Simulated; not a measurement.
`SC[O][SnH3]` + `[CH3][AlH][OH]` → `[CH3][AlH][O]CS` + `[OH][SnH3]`  (substitution at a C–O bond)

Gas-phase electronic energies from the program, PBE0-D4/def2-TZVP geometries. CBS: MP2 limit from def2 TZ/QZ plus the TZ coupled-cluster correction, frozen cores. Functionals use def2-TZVPP. B3LYP here is the variant with VWN-RPA as its local correlation; programs differ in this. def2 core potentials past Kr. For Sn outer-core shells are correlated without core-valence functions, which leaves a few kJ/mol of doubt a bond. One conformer a species, not always the lowest. Close contacts that the SMILES don't draw, and that count in the energies: S···Al 2.56 Å in `[CH3][AlH][O]CS`.

(1) Is it downhill or uphill in electronic energy at CCSD(T)/CBS, and by how much? (An estimate is asked.)

(2) What do these levels give: r2SCAN-D4, B3LYP-D4, PBE, SCS-MP2/def2-TZVPP, CCSD(T)/def2-TZVPP, SCS-MP2/def2-QZVPP? (Estimate.)

Largest T1 diagnostic among the species: 0.014.

## Answers

(1) The calculation gave: Nearly level: ΔE = +1.6 kJ/mol.

(2) The program gave: r2SCAN-D4 -7.0, B3LYP-D4 1.4, PBE -6.1, SCS-MP2/def2-TZVPP 1.3, CCSD(T)/def2-TZVPP -0.9, SCS-MP2/def2-QZVPP 2.6 kJ/mol.

In def2-TZVPP, CCSD(T) changes the Hartree–Fock value by −6.5 kJ/mol (the triples alone add −1.9 kJ/mol) and MP2 changes it by −5.1 kJ/mol.

Wall-clock times of runs on species here (6 to 12 atoms): PBE0-D4/def2-TZVPP single point (4 runs), 0.8 to 7.5 s each on 2 to 4 threads; CCSD(T)/def2-QZVPP single point, 1.9 min on 4 threads. They ran on Arm Neoverse N1 or Arm Neoverse V1 (where recorded). Some hosts were shared, and the program was a development build.
